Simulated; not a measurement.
Reactions of CH$_{2}$F$_{2}$OSi (`F[Si]1(F)CO1`).

Calculated with an electronic-structure code (gas phase, PBE0-D4/def2-TZVP geometries, no zero-point term in ΔE). CBS: MP2 limit from def2 TZ/QZ plus the TZ coupled-cluster correction, frozen cores. Double bonds are as drawn, so ΔE can hold a change between cis and trans. DFT in def2-TZVPP. def2 core potentials past Kr. For Ge, Mo, Se, Te, W outer-core shells are correlated without core-valence functions, which leaves a few kJ/mol of doubt a bond. Scalar relativity is left out up to krypton. One conformer a species, not always the lowest.

```
                                                                                  reaction  CCSD(T)/CBS(def2) (eV)
                         `F[Si]1(F)CO1` + `O[SiH2][SeH]` → `F[SiH]1CO1` + `O[SiH](F)[SeH]`                   -0.17
                 `F[Si]1(F)CO1` + `C=C([SiH3])[SeH]` → `F[Si]1([SeH])CO1` + `C=C(F)[SiH3]`                    1.26
       `F[Si]1(F)CO1` + `[CH3][AlH][CH2][GeH3]` → `F[Si]1([GeH3])CO1` + `[CH3][AlH][CH2]F`                    2.51
`F[Si]1(F)CO1` + `[NH]=[Mo](=[NH])([OH])[F]` → `O[Si]1(F)CO1` + `[NH]=[Mo](=[NH])([F])[F]`                    0.03
           `F[Si]1(F)CO1` + `O[CH]([SiH3])[GeH3]` → `O[Si]1(F)CO1` + `F[CH]([SiH3])[GeH3]`                       ?
                           `F[Si]1(F)CO1` + `C=C(N)[Te]C` → `N[Si]1(F)CO1` + `C=C(F)[Te]C`                    1.00
                                          `F[Si]1(F)CO1` + `BCOC` → `F[SiH]1CO1` + `COCBF`                   -0.01
                   `F[Si]1(F)CO1` + `N/C(O)=N\[SiH3]` → `N[Si]1(F)CO1` + `O/C(F)=N/[SiH3]`                       ?
                         `F[Si]1(F)CO1` + `Cl[SiH]1BCO1` → `F[Si]1(Cl)CO1` + `F[SiH]1BCO1`                    0.05
   `F[Si]1(F)CO1` + `[S]=[W](=[S])([Cl])[Cl]` → `F[Si]1(Cl)CO1` + `[F][W](=[S])(=[S])[Cl]`                       ?
```

(1) Fill in the missing values. (Best estimate.)

Largest T1 diagnostic: 0.022, for `[NH]=[Mo](=[NH])([OH])[F]`.

## Answers

(1) The program gave: `F[Si]1(F)CO1` + `O[CH]([SiH3])[GeH3]` → `O[Si]1(F)CO1` + `F[CH]([SiH3])[GeH3]`: +0.34 eV; `F[Si]1(F)CO1` + `N/C(O)=N\[SiH3]` → `N[Si]1(F)CO1` + `O/C(F)=N/[SiH3]`: +1.08 eV; `F[Si]1(F)CO1` + `[S]=[W](=[S])([Cl])[Cl]` → `F[Si]1(Cl)CO1` + `[F][W](=[S])(=[S])[Cl]`: +0.63 eV.

Wall-clock times of runs on species here (5 to 13 atoms): PBE0-D4/def2-TZVPP single point (27 runs), 1.3 to 17 s each; PBE0-D4/def2-TZVP relaxation (27 runs), 12 s to 3 min each; PBE0-D4/def2-TZVP vibrational analysis (16 runs), 51 s to 2.5 min each; CCSD(T)/def2-TZVPP single point (27 runs), 29 s to 14 min each. They ran on 2 to 4 threads of various AMD EPYC, Arm Neoverse and Intel Xeon processors. The hosts were shared, and the program was a development build.
